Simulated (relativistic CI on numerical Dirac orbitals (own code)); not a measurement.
Radial parameters of At47+

These numbers are calculated, not measured: Dirac-Coulomb-Breit CI, orbitals from a KLI potential per configuration, QED by a radiative potential, unscaled Slater integrals (own radial code, finite nucleus).

Slater integrals F^k, G^k are unscaled and averaged over j, outside the closed core [Ar] 3d10; ζ comes from projecting the Hamiltonian with its Breit term on Σ l·s of the shell.

- 4s²4p⁶4d²: F^2(4d,4d) = 292470, F^4(4d,4d) = 199410, ζ(4d) = 127730 cm⁻¹; <r>(4d) = 0.3414, <r^2>(4d) = 0.1333 (bohr units).
- 4s²4p⁶4d4f: ζ(4d) = 127590, F^2(4d,4f) = 295670, F^4(4d,4f) = 191840, G^1(4d,4f) = 289130, G^3(4d,4f) = 204030, G^5(4d,4f) = 151360, ζ(4f) = 25192 cm⁻¹; <r>(4d) = 0.3416, <r^2>(4d) = 0.1335, <r>(4f) = 0.3144, <r^2>(4f) = 0.1115 (bohr units).
- 4s²4p⁵4d³: ζ(4p) = 1.0296e+06, F^2(4d,4d) = 292410, F^4(4d,4d) = 199370, F^2(4p,4d) = 291910, G^1(4p,4d) = 359480, G^3(4p,4d) = 230910, ζ(4d) = 127310 cm⁻¹; <r>(4p) = 0.3424, <r^2>(4p) = 0.133, <r>(4d) = 0.3414, <r^2>(4d) = 0.1334 (bohr units).

(1) Give the Racah parameters of the d shell in 4s²4p⁶4d².

Averages of the first 10 configurations, taken without configuration mixing, which lowers the lowest level and can move excited configurations by several eV; other configurations of the list can lie among them:

```
Configuration  Parity  States  Average energy above the lowest level (eV)
    4s²4p⁶4d²    even      45                                        53.9
   4s²4p⁶4d4f     odd     140                                       318.8
    4s²4p⁵4d³     odd     720                                       347.8
  4s²4p⁵4d²4f    even    3780                                       609.7
     4s4p⁶4d³    even     240                                       621.1
   4s4p⁶4d²4f     odd    1260                                       883.3
   4s²4p⁶4d5s    even      20                                       798.2
   4s²4p⁶4f5s     odd      28                                      1062.3
   4s²4p⁶4d5p     odd      60                                       917.1
    4s²4p⁶4f²    even      91                                       587.0
```

## Answers

(1) B = F²/49 − 5F⁴/441 = 3708 cm⁻¹ and C = 35F⁴/441 = 15826 cm⁻¹.

Time and hardware: the run behind this took 1.5 s of wall time on one thread of Arm Neoverse V1. The host was shared with other jobs.
